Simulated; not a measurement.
Values are calculated unless marked as measured or tabulated.
Ionisation ladder of berkelium, from Bk66+ to Bk87+. Each ion is in the ground configuration listed by NIST, and IE = E(next ion) - E(this ion). Code: a radial shooting solver on a logarithmic mesh with Libxc functionals. Model: scalar-relativistic Kohn-Sham, r2SCAN, spin-polarised, spherical densities, finite nucleus; open shells are filled with parallel spins first (spin-orbit coupling, left out, can overturn this in heavy ions); meta-GGA in the generalised Kohn-Sham scheme; Fermi nuclear charge, rms radius 5.82 fm (estimated from 0.836 A^(1/3) + 0.57 fm).

| species | configuration | E (hartree) | IE, Delta-SCF (eV) | -e(HOMO) (eV) | HOMO | IE, NIST (eV) | kind | error (eV) |
|---|---|---|---|---|---|---|---|---|
| Bk66+ | [Ar] 3d10 4s2 4p1 | -28155.2866 | 4725.2 | 4691.2 | 4p up | 5040 | theory | -314.8 |
| Bk67+ | [Ar] 3d10 4s2 | -27981.6394 | 5290.1 | 5258.8 | 4s | 5270 | theory | +20.1 |
| Bk68+ | [Ar] 3d10 4s1 | -27787.2327 | 5381.9 | 5350.4 | 4s up | 5360 | theory | +21.9 |
| Bk69+ | [Ar] 3d10 | -27589.4515 | 8609.9 | 8526.9 | 3d | 8500 | theory | +109.9 |
| Bk70+ | [Ar] 3d9 | -27273.0450 | 8788.4 | 8705.1 | 3d down | 8670 | theory | +118.4 |
| Bk71+ | [Ar] 3d8 | -26950.0782 | 8967.4 | 8883.9 | 3d down | 8850 | theory | +117.4 |
| Bk72+ | [Ar] 3d7 | -26620.5319 | 9146.8 | 9063.2 | 3d down | 9050 | theory | +96.8 |
| Bk73+ | [Ar] 3d6 | -26284.3949 | 9326.1 | 9242.7 | 3d down | 9240 | theory | +86.1 |
| Bk74+ | [Ar] 3d5 | -25941.6674 | 9575.9 | 9488.8 | 3d up | 9420 | theory | +155.9 |
| Bk75+ | [Ar] 3d4 | -25589.7594 | 9762.5 | 9675.1 | 3d up | 9880 | theory | -117.5 |
| Bk76+ | [Ar] 3d3 | -25230.9938 | 9949.6 | 9861.9 | 3d up | 10070 | theory | -120.4 |
| Bk77+ | [Ar] 3d2 | -24865.3529 | 10136.9 | 10049.2 | 3d up | 10280 | theory | -143.1 |
| Bk78+ | [Ar] 3d1 | -24492.8274 | 10324.2 | 10236.6 | 3d up | 10480 | theory | -155.8 |
| Bk79+ | [Ar] | -24113.4191 | 11382.2 | 11307.9 | 3p | 11020 | theory | +362.2 |
| Bk80+ | [Ne] 3s2 3p5 | -23695.1319 | 11546.9 | 11473.1 | 3p down | 11190 | theory | +356.9 |
| Bk81+ | [Ne] 3s2 3p4 | -23270.7900 | 11707.4 | 11636.2 | 3p down | 11380 | theory | +327.4 |
| Bk82+ | [Ne] 3s2 3p3 | -22840.5520 | 11937.9 | 11860.9 | 3p up | 11550 | theory | +387.9 |
| Bk83+ | [Ne] 3s2 3p2 | -22401.8412 | 12105.6 | 12029.0 | 3p up | 13090 | theory | -984.4 |
| Bk84+ | [Ne] 3s2 3p1 | -21956.9674 | 12269.0 | 12195.0 | 3p up | 13300 | theory | -1031.0 |
| Bk85+ | [Ne] 3s2 | -21506.0906 | 13757.6 | 13697.6 | 3s | 13720 | theory | +37.6 |
| Bk86+ | [Ne] 3s1 | -21000.5072 | 13950.7 | 13889.6 | 3s up | 13910 | theory | +40.7 |
| Bk87+ | [Ne] | -20487.8299 | 29702 | 29493 | 2p | 28380 | theory | +1321.5 |

Reference values: NIST Atomic Spectra Database (exp. = measured, semi-emp. = semi-empirical, theory = theoretical value adopted there). The ionisation energy per charge of the ion left behind rises most, in proportion, at Bk87+ ([Ne]), from 160.35 to 337.52 eV. Open shells are spherical and high-spin; term and fine-structure splittings are not resolved. Spin-orbit splitting is averaged out at the scalar-relativistic level.

Cost: 23 timed runs behind this took 0.09 to 0.19 s of wall time each (median 0.14 s), on one thread (processor not recorded).
